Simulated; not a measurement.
A geometry optimisation was started from the structure below. W(O)2(OH)2 (intended: bonds 2 H–O, 4 O–W), bond O4-H5 stretched by 0.5 A.

```xyz
7

W      0.4537     0.0597     0.0993
O      1.5684     0.8562    -0.8989
O      1.2514    -0.7421     1.3620
O     -0.5000    -1.1837    -0.9118
H     -0.8784    -2.3070    -1.7764
O     -0.7430     1.2950     0.8171
H     -1.1523     2.0219     1.3088
```
Charge 0, spin multiplicity 3.

**Question.** Where does a relaxation with PBE0/def2-TZVP with def2 ECPs, unrestricted take it?

**Answer.** After 32 energy evaluations the energy has fallen by 19.4 kcal/mol and it ends as separated HO4W + H (closest contact O4···H5 3.7 Å). The end point (C1): very flat minimum (lowest mode 6i cm⁻¹; its symmetry is not resolved).

Final geometry:
```xyz
7

W      0.5908     0.3552     0.2990
O      1.7272     1.0675    -0.7725
O      1.3711    -0.1694     1.7249
O     -0.0239    -1.1669    -0.6046
H     -1.7417    -3.4610    -2.8746
O     -0.7877     1.5704     0.6822
H     -1.1360     1.8042     1.5455
```

Another start of this set ends 37.0 kcal/mol lower at this level (the intended structure, bonds 2 H–O, 4 O–W; C1). At the end point <S²> = 2.02. Spin–orbit coupling is left out, which matters for heavy atoms. The multiplicity was held at 3, which is an excited state of this d⁰ W(VI) molecule; its ground state, a closed-shell singlet, was not run, and the loss of H found here belongs to the triplet surface. Which piece holds the spin is not read from the run. Distances between the pieces and their soft modes are only loosely converged. Bonds are judged by distance (1.2 times the sum of covalent radii, 1.32 for bridging hydrogen, 1.5 where pieces are held stiffly; atoms across a flat four-ring of two O, N, S or halogen bridges, and doubly bridged s-block atoms, are not joined).
